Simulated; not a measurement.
Values are calculated unless marked as measured or tabulated.
All-electron atom: U LV in [Kr] 4d2.

Code: a radial shooting solver on a logarithmic mesh with Libxc functionals. Model: scalar-relativistic Kohn-Sham, PBE, spin-unpolarised, spherical densities, point nucleus.

Energy parts (eV):
total: -701126.26
kinetic: 836061.75
electron-nucleus: -1659263.68
Hartree: 131669.34
exchange-correlation: -9593.67

Orbitals (lengths in bohr, moments of r in powers of bohr; <r^-3> diverges for s and p1/2):
orbital,occ.,eigenvalue (eV),<1/r>,<r>,<r^-3>
1s,2,-119040.3,123.1,0.01363,-
2s,2,-24631.44,29.00,0.05722,-
2p,6,-20946.12,24.17,0.05335,47610
3s,2,-8298.899,10.83,0.1460,-
3p,6,-7267.845,9.475,0.1496,11930
3d,10,-6406.037,8.788,0.1356,1330
4s,2,-3880.570,5.199,0.2932,-
4p,6,-3501.657,4.686,0.3071,4034
4d,2,-3159.261,4.367,0.3043,444.3

The highest occupied level is 4d at -3159.3 eV. The density falls to 0.001 e/bohr^3 at r = 0.82 bohr. Summed over all electrons, <r^2> = 1.493 bohr^2, which gives a Langevin (diamagnetic) susceptibility term of -1.18 x 10^-6 cm^3/mol.

Cost: the run behind this took 0.11 s of wall time on one thread (processor not recorded).
